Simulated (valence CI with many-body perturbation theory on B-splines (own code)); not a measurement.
## Level structure of Rg CVII

Calculated by configuration interaction combined with many-body perturbation theory (CI+MBPT): three valence electrons over a frozen Dirac-Fock core [He], radial functions for each j: 11 s, 11 p, 10 d, 8 f, 5 g, 2 h, with the one-electron correlation potential Σ1 (screened to all orders), the two-electron term Σ2, the three-electron term Σ3, Breit, model QED; selected single and double excitations, second order for the rest, scaled by the run's own slope (own B-spline code, finite nucleus).

No measured spectrum was set against this ion. As an estimate, large intervals hold to a few tenths of a per cent, small ones and those within an open d or f shell to about a per cent. The start configuration was taken from a lighter ion of the sequence.

Levels 1 to 45 of 207, with energies above the lowest level, (2s^2 2p1/2) J=1/2. "Leading %" is the weight of the configuration and term that name the level; weights of strongly mixed levels are sums over their largest components and can fall short. In the jj column 3d3/2^4 stands for four electrons in 3d with j = 3/2. Lifetimes count E1, E2, E3, M1 and M2 decay at the calculated energies, and are blank where another channel may lead or the interval is too uncertain; long ones can be off by a factor of two.

```
No.  Configuration  Term    J  E (eV)  Leading %  Lifetime      g              Leading jj
  1         2s2.2p   2P°  1/2       0        100            0.527      2s^2 2p1/2 (100 %)
  2         2s.2p2    4P  1/2     510         46   20.2 ps  1.884      2s 2p1/2^2 (100 %)
  3         2s2.2p   2P°  3/2   10879         99   75.4 fs  1.247       2s^2 2p3/2 (99 %)
  4         2s.2p2    4P  3/2   11203         89   70.2 fs  1.561  2s 2p1/2 2p3/2 (100 %)
  5         2s.2p2    2D  5/2   11238         66   3.50 ps  1.230  2s 2p1/2 2p3/2 (100 %)
  6         2s.2p2    2D  3/2   11388         60    907 as  0.921  2s 2p1/2 2p3/2 (100 %)
  7         2s.2p2    2P  1/2   11395         67    875 as  1.274  2s 2p1/2 2p3/2 (100 %)
  8            2p3   2P°  3/2   11900         50   1.22 fs  1.251    2p1/2^2 2p3/2 (99 %)
  9         2s.2p2    4P  5/2   22116         66   3.61 fs  1.369      2s 2p3/2^2 (100 %)
 10         2s.2p2    2S  1/2   22319         67   1.14 fs  1.859      2s 2p3/2^2 (100 %)
 11         2s.2p2    2P  3/2   22322         56    586 as  1.124      2s 2p3/2^2 (100 %)
 12            2p3   4S°  3/2   22676         56    595 as  1.392   2p1/2 2p3/2^2 (100 %)
 13            2p3   2D°  5/2   22687        100    606 as  1.104   2p1/2 2p3/2^2 (100 %)
 14            2p3   2P°  1/2   22804        100    581 as  0.527   2p1/2 2p3/2^2 (100 %)
 15         2s2.3s    2S  1/2   30197         98    390 as  1.945          2s^2 3s (98 %)
 16         2s2.3p   2P°  1/2   30347         95   7.11 fs  0.620       2s^2 3p1/2 (95 %)
 17       2s.2p.3s   4P°  1/2   30502         87    424 as  2.337      2s 2p1/2 3s (99 %)
 18       2s.2p.3s   4P°  3/2   30531         56    391 as  1.449     2s 2p1/2 3s (100 %)
 19       2s.2p.3s   2P°  1/2   30612         96    453 as  0.549      2s 2p1/2 3s (98 %)
 20       2s.2p.3p    4D  1/2   30620         72    702 as  0.186  2s 2p1/2 3p1/2 (100 %)
 21       2s.2p.3p    4D  3/2   30647         38    266 as  1.003  2s 2p1/2 3p1/2 (100 %)
 22       2s.2p.3p    4P  1/2   30770         44    419 as  1.823   2s 2p1/2 3p1/2 (99 %)
 23         2p2.3s    4P  1/2   31096         44    466 as  1.948       2p1/2^2 3s (98 %)
 24         2p2.3p   2P°  1/2   31197         48    177 as  0.609    2p1/2^2 3p1/2 (98 %)
 25         2s2.3p   2P°  3/2   33564         98   4.55 fs  1.296       2s^2 3p3/2 (98 %)
 26         2s2.3d    2D  3/2   33652         98   90.8 as  0.762       2s^2 3d3/2 (98 %)
 27            2p3   2P°  3/2   33674         50    396 as  1.245         2p3/2^3 (100 %)
 28       2s.2p.3p    4P  3/2   33866         33   1.82 fs  1.386  2s 2p1/2 3p3/2 (100 %)
 29       2s.2p.3p    2D  5/2   33898         43   5.49 fs  1.258  2s 2p1/2 3p3/2 (100 %)
 30       2s.2p.3p    2D  3/2   33912         43    873 as  1.178  2s 2p1/2 3p3/2 (100 %)
 31       2s.2p.3p    2P  1/2   33918         44    495 as  1.358  2s 2p1/2 3p3/2 (100 %)
 32       2s.2p.3d   4F°  3/2   33941         64    305 as  0.588  2s 2p1/2 3d3/2 (100 %)
 33       2s.2p.3d   2F°  5/2   33974         40    595 as  0.939  2s 2p1/2 3d3/2 (100 %)
 34       2s.2p.3d   2P°  3/2   33994         29   81.4 as  1.055  2s 2p1/2 3d3/2 (100 %)
 35       2s.2p.3d   4D°  1/2   34001         51   74.1 as  0.467  2s 2p1/2 3d3/2 (100 %)
 36         2s2.3d    2D  5/2   34322         98    118 as  1.165       2s^2 3d5/2 (98 %)
 37         2p2.3p   2P°  3/2   34434         37    786 as  1.294    2p1/2^2 3p3/2 (97 %)
 38         2p2.3d    2D  3/2   34503         44    544 as  0.761    2p1/2^2 3d3/2 (98 %)
 39       2s.2p.3d   4P°  5/2   34613         33    118 as  1.280  2s 2p1/2 3d5/2 (100 %)
 40       2s.2p.3d   2F°  7/2   34645         44    119 as  1.175  2s 2p1/2 3d5/2 (100 %)
 41       2s.2p.3d   2F°  5/2   34662         43    117 as  1.051  2s 2p1/2 3d5/2 (100 %)
 42       2s.2p.3d   2P°  3/2   34670         39    116 as  1.149   2s 2p1/2 3d5/2 (99 %)
 43         2p2.3d    2D  5/2   35177         38    117 as  1.165    2p1/2^2 3d5/2 (98 %)
 44         2s2.4s    2S  1/2   40288         98    603 as  1.972          2s^2 4s (98 %)
 45         2s2.4p   2P°  1/2   40343         98   1.06 fs  0.636       2s^2 4p1/2 (98 %)
```

The ionisation energy to 2s2 1S_0 of the next ion comes out as 51966 eV. All 207 levels together are meant to be complete up to 47550 eV.

The calculation behind this took 86 s on one thread of Arm Neoverse V2. The host was shared with other jobs, which can slow a run.
